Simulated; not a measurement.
Correlation energies from several functionals, in hartree. Species: Bi [Hg] 6p3; Hg [Hg]; Th4+ [Rn]; Mn+ [Ar] 3d5 4s1. Method: non-relativistic Kohn-Sham, exchange-only LDA, spin-polarised, spherical densities, point nucleus; computed with a radial shooting solver on a logarithmic mesh with Libxc functionals. Every spin shell is full or empty, so the densities are truly spherical. Functionals are evaluated on that one density, not self-consistently.

functional       Bi       Hg     Th4+       Mn+
PW92        -8.6243  -8.3188  -9.2435   -1.9950
VWN5        -8.6596  -8.3525  -9.2800   -2.0051
Chachiyo    -8.5299  -8.2271  -9.1485   -1.9565
P86         -5.7179  -5.5063  -6.1282   -1.1465
AM05        -8.1329  -7.8373  -8.7280   -1.8302
OP (B88)    -4.3836  -4.2538  -4.6806  -0.99759
TPSS        -5.0824  -4.8970  -5.4493   -1.0125
revTPSS     -5.1261  -4.9400  -5.4913   -1.0307
r2SCAN      -5.1394  -4.9593  -5.4991   -1.0260
Tao-Mo      -4.9721  -4.7892  -5.3363  -0.95258

Time and hardware: 4 timed runs behind this took 0.25 to 0.47 s of wall time each, on one thread (processor not recorded).
